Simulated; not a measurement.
Initial-state core-level shifts of neutral astatine when its valence configuration changes from [Hg] 6p5. Calculated with a radial shooting solver on a logarithmic mesh with Libxc functionals: scalar-relativistic Kohn-Sham, PBEsol, spin-polarised, spherical densities, finite nucleus; open shells are filled with parallel spins first (spin-orbit coupling, left out, can overturn this in heavy ions); Fermi nuclear charge, rms radius 5.5391 fm. Shifts are changes of the shell-averaged eigenvalues in eV (positive: less bound); the change of the density at the nucleus, which sets a Mossbauer isomer shift, is in e/bohr^3, on a base of 3.802e+06.

\begin{tabular}{lrrrrr}
valence & 1s & 3p & 4d & 5p & density at nucleus \\ \hline
[Xe] 4f14 5d9 6s2 6p6 & -6.717 & -6.808 & -6.610 & -5.537 & +114.6 \\
[Xe] 4f14 5d10 6s1.5 6p5.5 & -0.880 & -0.873 & -0.872 & -0.845 & -226.1 \\
[Xe] 4f13.5 5d10 6s2 6p5.5 & -11.347 & -13.340 & -10.684 & -4.607 & +197.5 \\
[Xe] 4f13.5 5d10 6s1.5 6p6 & -12.212 & -14.198 & -11.540 & -5.433 & -39.4 \\
[Xe] 4f14 5d9.5 6s2 6p5.5 & -3.352 & -3.398 & -3.302 & -2.780 & +56.9 \\
[Xe] 4f14 5d10 6s1 6p6 & -1.751 & -1.736 & -1.734 & -1.679 & -455.9 \\
[Xe] 4f13 5d10 6s2 6p6 & -22.871 & -26.890 & -21.472 & -9.231 & +398.8 \\
\end{tabular}

Time and hardware: 8 timed runs behind this took 0.27 to 0.29 s of wall time each (median 0.28 s), on one thread (processor not recorded).
